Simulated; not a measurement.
Species: Es LXXVI. Configuration: [Ar] 3d6.

Method: scalar-relativistic Kohn-Sham, PBEsol, spin-polarised, spherical densities, finite nucleus; open shells are filled with parallel spins first (spin-orbit coupling, left out, can overturn this in heavy ions); Fermi nuclear charge, rms radius 5.85 fm (estimated from 0.836 A^(1/3) + 0.57 fm); computed with a radial shooting solver on a logarithmic mesh with Libxc functionals.

Energy parts (Ry):
| part | energy |
|---|---|
| total | -55179.6794 |
| kinetic | 69322.2969 |
| electron-nucleus | -130270.6420 |
| Hartree | 6384.8620 |
| exchange-correlation | -616.1963 |

Orbitals (lengths in bohr, moments of r in powers of bohr; r(max) is where P^2 peaks; r(90%) holds 90 % of the orbital's charge):
orbital	occ.	eigenvalue (Ry)	r(90%)	<r>	r(max)	<r^4>
1s up	1	-10646.40	0.0228	0.01220	0.007067	1.312e-07
1s down	1	-10646.36	0.0228	0.01220	0.007067	1.312e-07
2s up	1	-2390.386	0.0799	0.05097	0.04291	0.00001696
2s down	1	-2388.583	0.0798	0.05094	0.04289	0.00001692
2p up	3	-2013.089	0.0794	0.04847	0.03747	0.00001657
2p down	3	-2011.472	0.0793	0.04843	0.03744	0.00001652
3s up	1	-897.2565	0.187	0.1280	0.1199	0.0005227
3s down	1	-894.8813	0.188	0.1281	0.1200	0.0005249
3p up	3	-791.4177	0.197	0.1321	0.1235	0.0006265
3p down	3	-789.1569	0.197	0.1322	0.1236	0.0006297
3d up	5	-718.3409	0.182	0.1192	0.1002	0.0004517
3d down	1	-715.5255	0.183	0.1194	0.1003	0.0004555

The highest occupied level is 3d down at -9735.2 eV. The spin density at the nucleus is -487 e/bohr^3 (1s -80, 2s -1155, 3s 748). For comparison, the ionisation energy in NIST's Atomic Spectra Database is 9720 eV (theoretical). In exact Kohn-Sham theory the highest level is minus the ionisation energy, but local and semilocal functionals leave it too shallow, through self-interaction and a potential that decays too fast; potentials with the right tail come closer. The density falls to 0.001 e/bohr^3 at r = 0.45 bohr.

The calculation behind this took 0.13 s (wall time) on one thread (processor not recorded).
